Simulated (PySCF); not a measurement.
CHO$_{2}$, charge -1, singlet, at a GFN2-xTB geometry (in this run its highest filled SCF level lies above zero, so its values depend strongly on the basis, on diffuse functions most of all). Base run: PySCF with DF-TPSS/def2-TZVPD.

The PySCF input:
```python
from pyscf import gto, scf, dft
import numpy

mol = gto.M(
    atom='''
O    -1.03999170   -0.46775065   -0.00405004
C    -0.07158051    0.29026371    0.00151333
O     1.13823216    0.06937908    0.00197307
H    -0.35644062    1.44539027    0.00753576
''',
    basis='def2-tzvpd',
    charge=-1,
    verbose=4,
)
print('smallest overlap eigenvalue', numpy.linalg.eigvalsh(mol.intor('int1e_ovlp'))[0])

mf = dft.RKS(mol)
mf.xc = 'tpss'
mf = mf.density_fit(auxbasis='def2-universal-jkfit')
mf.kernel()
```

The base run was repeated with changes; each row names its change, and settings that it needs were set with it.

| change | ΔE vs base (mEh) | basis functions | orbitals kept | SCF cycles | outcome |
|---|---|---|---|---|---|
| base | 0.000 | 126 | 126 | 11 | converged |
| cart = on | -1.261 | 144 | 144 | 11 | converged |
| remove_linear_dep_ threshold = 1e-3 | - | 126 | - | 50 | not converged |
| remove_linear_dep_ threshold = 1e-8 | 0.000 | 126 | 126 | 11 | converged |
| remove_linear_dep_ threshold = 1e-4 | 0.000 | 126 | 126 | 11 | converged |
| remove_linear_dep_ threshold = 1e-5 | 0.000 | 126 | 126 | 11 | converged |
| remove_linear_dep_ threshold = 1e-2 | - | 126 | - | 50 | not converged |
| remove_linear_dep_ threshold = 1e-6 | 0.000 | 126 | 126 | 11 | converged |
